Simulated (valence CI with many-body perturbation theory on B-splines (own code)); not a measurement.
The numbers below are computed, except where a source is named.
# Run record, Hs XXXVIII

The program does CI of the valence electrons with many-body perturbation theory for a frozen closed Dirac-Fock core.

Command, and the settings that its task file holds:

```sh
python run_cv.py task.json out
```

```
atom Hs  Z=108  mass_number=269  rms_radius_fm=5.9666
core [Xe] 4f14
valence 5s3
avg = 1
basis = S
breit = 1
cap = 10000
capref = 1200
cscale = 1
de = 0.0
dress = 0
eps = 2e-08
extrap = 1
h = 0.27
hh = 1
l2 = 3
lcore = 6
maxit = 60
n2 = 5
natural = 1
nlev = 20
nno = [3, 3, 3, 3, 1]
nroot = 26
nsp = [3, 3, 2, 2, 0]
pt2 = 1
qed = 1
rpa = 1
s1 = 1
s2 = 1
s3 = 1
screen = 1
tol = 2e-05
whole = 1
```

What became of the run, and why?

It gave no result: a shell was given more electrons than it holds. The program said: "a valence shell holds more than 4l+2 electrons".
